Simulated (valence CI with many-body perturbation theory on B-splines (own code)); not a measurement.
Values are calculated unless marked as measured or tabulated.
Sensitivity of CI+MBPT for Nd XXVIII

Method: relativistic CI+MBPT: five valence electrons over a frozen Dirac-Fock core [Ar] 3d10, radial functions for each j: 6 s, 6 p, 5 d, 3 f, 1 g, with the one-electron correlation potential Σ1 (screened to all orders), the two-electron term Σ2, the three-electron term Σ3, Breit, model QED; selected single and double excitations, second order for the rest, scaled by the run's own slope (own B-spline code, finite nucleus).

The last digits are not significant, and no measured levels were compared; by estimate large intervals hold to a few tenths of a per cent, small ones and those within an open d or f shell to about a per cent. Among the levels kept, up to 410 cm⁻¹ of a level comes from second order outside the variational space, and about a tenth of that is noise between levels of different J, which matters for small intervals.

The reference run has the lowest level (4s^2 4p1/2^2 4p3/2) J=3/2 and an ionisation energy of 980.124 eV. Its largest variational space holds 9998 state functions.

Levels are named by their leading jj configuration (3d3/2^4 stands for four electrons in 3d with j = 3/2), which in mixed levels can hold well under half, so a name can repeat and another be missing. Letters in brackets count levels of one name in rising energy.

Changed runs:
A. scale of Σ2 1 → 0.5
B. correlating orbitals by l 3 3 3 2 1 → 4 4 3 0 0
C. shift of the energy in Σ1 (hartree) 0 → 11.378; scale of Σ1 1 → 0
D. size limit of the variational space 10000 → 300; second order for the rest on → off (bad on purpose)

Excitation energies of the reference run in cm⁻¹, and shifts in cm⁻¹:

```
                             Level  Reference       A       B       C       D
        (4s^2 4p1/2 4p3/2^2) J=3/2     209578    -568    -231   -1134    +166
        (4s^2 4p1/2 4p3/2^2) J=5/2     240998    -319    +218   -1158    +825
        (4s^2 4p1/2 4p3/2^2) J=1/2     280870     +26    +437   -1177   -1125
              (4s^2 4p3/2^3) J=3/2     494749    -583    +220   -2326     -35
        (4s 4p1/2^2 4p3/2^2) J=5/2     717159   -1033    -422    -769   +1767
        (4s 4p1/2^2 4p3/2^2) J=3/2     790434     -58     -77    -455   +1241
        (4s 4p1/2^2 4p3/2^2) J=1/2     807155     +75     +86    -911    -232
        (4s^2 4p1/2^2 4d3/2) J=3/2     872446    +765    +715    +302   +1265
        (4s^2 4p1/2^2 4d5/2) J=5/2     935105   +1133    +792    +307   +1938
      (4s 4p1/2 4p3/2^3) J=3/2 [a]     955148    -982    -282   -1696   +1252
          (4s 4p1/2 4p3/2^3) J=5/2     993083    -848     -90   -1730   +2239
(4s^2 4p1/2 4p3/2 4d3/2) J=1/2 [a]    1028110    -5.3     -41   -1188     +74
            Ionisation energy (eV)    980.124  -0.045  -0.139  -1.372  -0.379
```

Time and hardware: 5 timed runs behind this took 20 to 38 s of wall time each (median 38 s), on one thread of Arm Neoverse V2. The hosts were shared with other jobs, which can slow a run.
